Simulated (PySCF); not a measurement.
Job file and geometry (Å, from GFN2-xTB) of an NMR shielding run on SMILES CN[C@@H](C=C)C[CH2][GeH3], C$_{6}$H$_{15}$GeN, PySCF, GIAO PBE0/pcSseg-1 NMR shielding, non-relativistic, gas phase; density fitting, a coarse starting grid and PySCF grid level 2 are the driver's defaults:

```
$ OMP_NUM_THREADS=1 python probes_run.py task.json out

{"job": {"kind": "nmr", "xc": "PBE0", "basis": "pcSseg-1"}, "charge": 0, "multiplicity": 1}
C     -1.951621     1.998971     1.220953
C     -1.294626     0.856349     1.152362
C     -0.561796     0.359631    -0.065192
C      0.896480     0.042520     0.291875
C      1.705760    -0.362415    -0.932947
Ge     3.544662    -0.889985    -0.466555
N     -1.180610    -0.832562    -0.636046
C     -2.491554    -0.598378    -1.205020
H     -2.482080     2.304871     2.107451
H     -1.979917     2.685128     0.390047
H     -1.284813     0.177617     1.997266
H     -0.580876     1.130758    -0.844951
H      0.912086    -0.769188     1.025021
H      1.340954     0.923118     0.762194
H      1.738072     0.467276    -1.641814
H      1.198426    -1.187830    -1.434187
H      3.568282    -2.024456     0.508670
H      4.332855    -1.317132    -1.663568
H      4.293864     0.235240     0.175915
H     -1.240178    -1.551589     0.080656
H     -3.218922    -0.181439    -0.492758
H     -2.879344    -1.540222    -1.590475
H     -2.389855     0.100702    -2.036131
```

Question: Write the output of this run.

Answer: 
```
coarse grid: 80696 points
cycle   1  E = -2368.4145311952  dE =  2.297e-02  |g| = 9.297e-01  |ddm| = 4.211e+00
cycle   2  E = -2368.3908943454  dE =  2.364e-02  |g| = 9.403e-01  |ddm| = 1.114e+00
cycle   3  E = -2368.4992116464  dE = -1.083e-01  |g| = 1.049e-01  |ddm| = 6.846e-01
cycle   4  E = -2368.5009744398  dE = -1.763e-03  |g| = 4.565e-02  |ddm| = 1.271e-01
cycle   5  E = -2368.5014575361  dE = -4.831e-04  |g| = 7.333e-03  |ddm| = 4.607e-02
cycle   6  E = -2368.5014668083  dE = -9.272e-06  |g| = 3.364e-03  |ddm| = 8.968e-03
cycle   7  E = -2368.5014695227  dE = -2.714e-06  |g| = 7.420e-04  |ddm| = 3.396e-03
final grid: 171864 points
cycle   8  E = -2368.5015693053  dE =  5.834e-09  |g| = 1.192e-03  |ddm| = 4.084e-03
cycle   9  E = -2368.5015686239  dE =  6.815e-07  |g| = 2.042e-03  |ddm| = 2.630e-03
cycle  10  E = -2368.5015696497  dE = -1.026e-06  |g| = 1.023e-04  |ddm| = 1.650e-03
cycle  11  E = -2368.5015696516  dE = -1.875e-09  |g| = 2.101e-05  |ddm| = 1.039e-04
cycle  12  E = -2368.5015696517  dE = -6.412e-11  |g| = 4.795e-06  |ddm| = 2.098e-05
converged SCF energy = -2368.5015696517

GIAO shielding tensors (ppm)
atom      isotropic    diamagn.    paramagn.     s11        s22        s33       span
  0 C       64.620     254.604    -189.984    -48.533     82.206    160.188    208.721
  1 C       36.880     257.748    -220.868    -78.357     49.564    139.432    217.789
  2 C      115.351     247.365    -132.014    106.320    118.183    121.549     15.229
  3 C      148.627     250.446    -101.820    131.904    142.126    171.850     39.946
  4 C      177.906     248.641     -70.735    163.750    177.676    192.292     28.542
  5 Ge    1564.086    2753.109   -1189.023   1487.580   1503.270   1701.407    213.827
  6 N      212.264     322.078    -109.814    171.983    194.357    270.453     98.470
  7 C      150.205     243.725     -93.520    130.853    135.617    184.145     53.292
  8 H       26.269      29.075      -2.806     22.979     25.285     30.542      7.563
  9 H       26.379      32.553      -6.174     22.460     25.609     31.068      8.608
 10 H       26.206      33.545      -7.339     23.293     26.015     29.310      6.018
 11 H       29.369      36.251      -6.881     26.577     29.489     32.042      5.465
 12 H       30.624      35.028      -4.403     25.126     32.610     34.136      9.010
 13 H       30.028      34.078      -4.050     23.983     31.951     34.151     10.168
 14 H       31.067      31.503      -0.435     24.862     30.977     37.363     12.501
 15 H       29.501      31.558      -2.057     22.200     30.719     35.585     13.385
 16 H       28.421      28.523      -0.102     21.700     23.793     39.769     18.069
 17 H       28.170      27.697       0.474     21.337     22.582     40.591     19.254
 18 H       28.330      28.349      -0.019     21.644     23.529     39.816     18.172
 19 H       32.466      36.091      -3.625     24.178     32.599     40.622     16.444
 20 H       28.901      28.994      -0.094     24.004     27.975     34.722     10.718
 21 H       28.937      28.093       0.845     24.226     26.552     36.035     11.810
 22 H       29.679      29.912      -0.233     25.284     27.427     36.326     11.042
```

Relativistic effects, spin–orbit coupling among them, are left out; they matter for Ge and for the light atoms bonded to it.

Size and cost of the density-fitted run: 235 basis functions, 2.1 min wall time on 1 thread of an Arm Neoverse N1, shared host; peak memory 1.1 GiB.
